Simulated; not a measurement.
Results of a calculation; reference values are marked as such.
These are the eigenvalues of the occupied orbitals of an atom or ion with whole-number occupations (hartree). Code: a radial shooting solver on a logarithmic mesh with Libxc functionals. Model: scalar-relativistic Kohn-Sham, MS2 meta-GGA, spin-unpolarised, spherical densities, finite nucleus; meta-GGA in the generalised Kohn-Sham scheme; Fermi nuclear charge, rms radius of each element as measured or else 0.836 A^(1/3) + 0.57 fm.

| orbital | eigenvalue |
|---|---|
| 1s | -6725.550 |
| 2s | -1357.318 |
| 2p | -1032.768 |
| 3s | -361.8701 |
| 3p | -274.9743 |
| 3d | -220.0920 |
| 4s | -102.1838 |
| 4p | -74.03518 |
| 4d | -53.09244 |
| 4f | -33.38496 |
| 5s | -25.75743 |
| 5p | -16.49744 |
| 5d | -8.95500 |
| 6s | -4.32308 |
| 5f | -2.04695 |
| 6p | -1.93485 |
| 7s | -0.29270 |
| 6d | -0.21038 |

Which element is it, and in what charge state? The configuration may be excited.

Answer. Z = 110, darmstadtium, charge 0: Ds in [Rn] 5f14 6d9 7s1. The list shows which subshells hold electrons but not how many an open one holds; the 1s level, -6725.5 hartree, gives Z - s = 116.0 by -(Z - s)^2/2, which with screening and relativity narrows Z to a few neighbours, and the depths of the outer levels then fix element, charge and occupations together.

Cost: the calculation behind this took 0.23 s (wall time) on one thread (processor not recorded).
